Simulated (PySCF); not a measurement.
Compound: C7H6NS (doublet state).
Geometry (GFN2-xTB, Å), atoms numbered from 1 in this order:
```
atom  x, y, z in Å
C1     4.3247    0.1948    0.3088
C2     3.0070    0.0390    0.2841
C3     1.7740   -0.0856    0.2444
C4     0.4310   -0.2692    0.2347
N5    -0.4644    0.4594   -0.3758
C6    -1.7140    0.0203   -0.1920
C7    -2.8572    0.7365   -0.8223
C8    -1.8260   -1.1033    0.5961
S9    -0.2988   -1.6493    1.1419
H10    4.9521   -0.4858    0.8579
H11    4.7980    1.0042   -0.2195
H12   -2.8812    1.7685   -0.4773
H13   -3.7963    0.2503   -0.5737
H14   -2.7318    0.7503   -1.9034
H15   -2.7213   -1.6221    0.8740
```

The hyperfine couplings belong to this conformer and change with its torsions.

The species is `[CH2]C#Cc1nc(C)cs1` [radical].

Level of theory: UKS B3LYP, pcH-1 on C H N S, non-relativistic, mean-field spin-orbit, GIAO (PySCF). Geometry: GFN2-xTB; no solvent, vibrations or thermal averaging. Couplings are sensitive to structure, and on GFN2-xTB geometries they can be far from those on DFT ones. The SCF solution wasn't tested for stability. ⟨S²⟩ is 0.785 where a pure state has 0.75.

Match the computed a_iso(13C) values -54.2, +47.3, +41.0, -35.4, +18.9, -15.1, +0.7 MHz with the sites C1; C2; C3; C4; C6; C7; C8.

```json
{"site": "C1", "a_iso (MHz)": "+47.3", "ρ(0) (bohr⁻³)": "+0.0422", "position": "largest spin population", "distance from C1 (Å)": "0.00", "spin population": "+0.59", "largest |T| (MHz)": "89.1"}
{"site": "C2", "a_iso (MHz)": "-54.2", "ρ(0) (bohr⁻³)": "-0.0483", "position": "1 bond from C3", "distance from C1 (Å)": "1.33", "spin population": "-0.23", "largest |T| (MHz)": "20.8"}
{"site": "C3", "a_iso (MHz)": "+41.0", "ρ(0) (bohr⁻³)": "+0.0365", "position": "a main spin site", "distance from C1 (Å)": "2.57", "spin population": "+0.44", "largest |T| (MHz)": "67.6"}
{"site": "C4", "a_iso (MHz)": "-35.4", "ρ(0) (bohr⁻³)": "-0.0315", "position": "1 bond from C3", "distance from C1 (Å)": "3.92", "spin population": "-0.15", "largest |T| (MHz)": "20.5"}
{"site": "C6", "a_iso (MHz)": "-15.1", "ρ(0) (bohr⁻³)": "-0.0135", "position": "3 bonds from C3", "distance from C1 (Å)": "6.06", "spin population": "-0.06", "largest |T| (MHz)": "8.4"}
{"site": "C7", "a_iso (MHz)": "+0.7", "ρ(0) (bohr⁻³)": "+0.0007", "position": "4 bonds from C3", "distance from C1 (Å)": "7.29", "spin population": "0.00", "largest |T| (MHz)": "0.5"}
{"site": "C8", "a_iso (MHz)": "+18.9", "ρ(0) (bohr⁻³)": "+0.0167", "position": "3 bonds from C3", "distance from C1 (Å)": "6.29", "spin population": "+0.21", "largest |T| (MHz)": "36.4"}
```

ρ(0) is the spin density at the nucleus and T the dipolar tensor; a_iso includes a spin–orbit part; entries for several nuclei are means. The Mulliken spin populations are largest on C1 (+0.59), C3 (+0.44), C2 (-0.23) and C8 (+0.21). Four atoms exceed +0.15. The positive populations add up to 1.50 and the negative ones to -0.50, together 2S = 1. The angles at C1 add up to 360.0°, so it is planar. Main spin sites, with 60 % or more of the largest population: C1, C3; positions count bonds from the nearest.

Examples of negative spin density at the nucleus (bohr⁻³): C2 (-0.0483), C4 (-0.0315) and C6 (-0.0135).

Means are taken over nuclei equivalent by connectivity, which assumes that they swap fast. H10 and H11 aren't averaged: C1 is flat or nearly so (angle sum 360°), and its turn about the short C1–C2 bond (1.33 Å) is taken as slow.

C1, the radical centre as drawn in `[CH2]C#Cc1nc(C)cs1`, holds a spin population of +0.59 out of 1.

Time and hardware: the PySCF run behind this (15 atoms in its input) took 2 min (wall time) on one thread of Intel Xeon Platinum 8259CL, with a peak memory of 1 GiB. The host was shared with other jobs.
